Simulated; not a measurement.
`C[SiH](F)[SiH2]N` + CH₃OH → `CO[SiH](C)F` + `N[SiH3]` at 400 K and 1 bar (cleavage of the Si–Si bond).

Computed with an electronic-structure code on PBE0-D4/def2-TZVP structures; ΔE is electronic, products minus reactants. CBS: MP2 limit from def2 TZ/QZ plus the TZ coupled-cluster correction, frozen cores. This one scheme is used for every species. One conformer a species, not always the lowest.

| species | CCSD(T)/CBS energy (Eh) | H − E (kJ/mol) | S (J/(mol·K)) |
| --- | --- | --- | --- |
| `C[SiH](F)[SiH2]N` | -775.61955 | 282.3 | 430.5 |
| CH₃OH | -115.61712 | 151.2 | 252.6 |
| `CO[SiH](C)F` | -544.48370 | 274.3 | 392.7 |
| `N[SiH3]` | -346.80422 | 152.9 | 285.3 |

H − E and S are ideal-gas, rigid-rotor, harmonic terms from PBE0-D4/def2-TZVP, for one conformer and one mirror image of each species. 1 Eh = 2625.50 kJ/mol, R = 8.31446 J/(mol·K).

By hand: ΔE, ΔH, ΔS and ΔG.

ΔE = (-544.48370) + (-346.80422) − (-775.61955) − (-115.61712) = -0.05125 Eh = -134.6 kJ/mol. Δ(H − E) = 274.3 + 152.9 − 282.3 − 151.2 = -6.3, so ΔH = -140.9 kJ/mol. ΔS = 392.7 + 285.3 − 430.5 − 252.6 = -5.1 J/(mol·K). ΔG = -140.9 − 400 × (-5.1)/1000 = -138.9 kJ/mol.

By hand: the equilibrium constant, and the temperature at which ΔG would vanish if ΔH and ΔS stayed fixed.

log₁₀ K = −ΔG/(RT ln 10) = 18.1. ΔG = 0 at ΔH/ΔS = 27627 K, far beyond where these terms or the molecules hold.

The number of gas molecules stays the same, so ΔS is small and ΔH decides. A doubt of 5 kJ/mol in ΔE shifts log₁₀ K by 0.7 here. Other conformers and mirror images would add mixing entropy, several J/(mol·K) or more a flexible species. Modes under 60 cm⁻¹, often nearly free rotors, make the harmonic entropy too high. These are equilibria of isolated gas molecules and say nothing of rates. Largest T1 diagnostic: 0.011 (customary marks: 0.02 for closed shells, 0.045 for open ones).

Wall times of runs on species here (6 to 13 atoms): PBE0-D4/def2-TZVP relaxation (4 runs), 4 to 53 s each; PBE0-D4/def2-TZVP vibrational analysis (4 runs), 15 s to 3.1 min each. They ran on 2 to 4 threads of Arm Neoverse V1 or Arm Neoverse V2 (where recorded). Some hosts were shared, and the program was a development build.
